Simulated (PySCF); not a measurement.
Members of one family of related compounds. Level of theory: TDDFT CAM-B3LYP/def2-SVPD, vertical, gas phase, core orbitals frozen in the response, def2 core potentials past Kr (PySCF). Geometries: PBE0-D3(BJ)/def2-SVP; one conformer of each isolated species. Triplets are in the Tamm–Dancoff approximation. Atoms past krypton carry core potentials; spin–orbit coupling is left out.

**Question.** Rank by computed lowest triplet energy, highest first.
A. ZrF4(tmeda) (`C[N]1(C)CC[N](C)(C)->[Zr]<-1([F])([F])([F])[F]`)
B. ZrF4(dth) (`C[S]1CC[S](C)->[Zr]<-1([F])([F])([F])[F]`)
C. trans-Zr(SMe2)2F4 (`C[S](C)->[Zr]([F])([F])([F])([F])<-[S](C)C`)
D. cis-Zr(THF)2F4 (`[F][Zr]([F])([F])([F])(<-[O]1CCCC1)<-[O]1CCCC1`)
E. ZrF4(bpy) (`[F][Zr]1([F])([F])([F])<-[n]2ccccc2-c2cccc[n]->12`)

**Answer.** D (7.43 eV), A (6.97 eV), B (5.77 eV), C (5.47 eV), E (3.40 eV).

| SMILES | T1 (eV) | LUMO (eV) | S1 (eV) | gap (eV) | HOMO (eV) | S1 mainly |
| --- | --- | --- | --- | --- | --- | --- |
| [F][Zr]([F])([F])([F])(<-[O]1CCCC1)<-[O]1CCCC1 | 7.43 | 0.69 | 7.59 | 10.47 | -9.78 | H→L (60%) |
| C[N]1(C)CC[N](C)(C)->[Zr]<-1([F])([F])([F])[F] | 6.97 | 0.87 | 7.17 | 10.52 | -9.65 | H→L+1 (72%) |
| C[S]1CC[S](C)->[Zr]<-1([F])([F])([F])[F] | 5.77 | 0.23 | 6.20 | 9.48 | -9.25 | H-1→L (55%) |
| C[S](C)->[Zr]([F])([F])([F])([F])<-[S](C)C | 5.47 | 0.30 | 5.82 | 9.16 | -8.86 | H→L (56%) |
| [F][Zr]1([F])([F])([F])<-[n]2ccccc2-c2cccc[n]->12 | 3.40 | -1.77 | 4.68 | 7.36 | -9.13 | H→L (88%) |

H and L stand for HOMO and LUMO.

Time and hardware: 5 timed runs behind this (TDDFT CAM-B3LYP/def2-SVPD; inputs of 21 to 31 atoms) took 1.7 to 5.2 min of wall time each (median 3 min), on 2 threads of various AMD EPYC and Intel Xeon processors. The hosts were shared with other jobs.
